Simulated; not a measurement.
Species: the americium ion Am89+. Configuration: [He] 2s2 2p2 (the NIST ground configuration).

All-electron calculation, scalar-relativistic Kohn-Sham, PBE, spin-polarised, spherical densities, finite nucleus; open shells are filled with parallel spins first (spin-orbit coupling, left out, can overturn this in heavy ions); Fermi nuclear charge, rms radius 5.9048 fm. Program: a radial shooting solver on a logarithmic mesh with Libxc functionals.

Energy parts (hartree):
part                       energy
total                 -15237.9676
kinetic                20067.5624
electron-nucleus      -35665.4205
Hartree                  488.5096
exchange-correlation    -128.6191

Orbitals (lengths in bohr, moments of r in powers of bohr; r(max) is where P^2 peaks):
orbital  occ.  eigenvalue (hartree)      <r^2>    r(max)
1s up       1             -5037.710  0.0002377  0.007655
1s down     1             -5035.850  0.0002375  0.007653
2s up       1             -1254.550   0.003356   0.04517
2s down     1             -1250.951   0.003364   0.04520
2p up       2             -1103.078   0.002977   0.03859
2p down     0             -1099.120   0.002987   0.03863
3s up       0             -525.8544    0.01838    0.1209
3s down     0             -524.7371    0.01843    0.1210
3p up       0             -481.4744    0.01879    0.1213
3p down     0             -480.3231    0.01885    0.1215
3d up       0             -456.9165    0.01446   0.09559
3d down     0             -455.5660    0.01453   0.09588

The highest occupied level is 2p up at -30016 eV. For comparison, the ionisation energy in NIST's Atomic Spectra Database is 33700 eV (theoretical). In exact Kohn-Sham theory the highest level is minus the ionisation energy; the functional's error, spin-orbit coupling or QED terms that a run lacks, the filling of open shells and the uncertainty of a tabulated value can all part the two. The spin density at the nucleus is -973 e/bohr^3 (1s -2622, 2s 1649). Summed over all electrons, <r^2> = 0.01315 bohr^2, which gives a Langevin (diamagnetic) susceptibility term of -0.0104 x 10^-6 cm^3/mol. The electron density at the nucleus is 8.48e+06 e/bohr^3 (large components only). The density falls to 0.001 e/bohr^3 at r = 0.23 bohr. Spin moment in Bohr magnetons: 2.

Run time: the run behind this took 0.12 s (wall time) on one thread (processor not recorded).
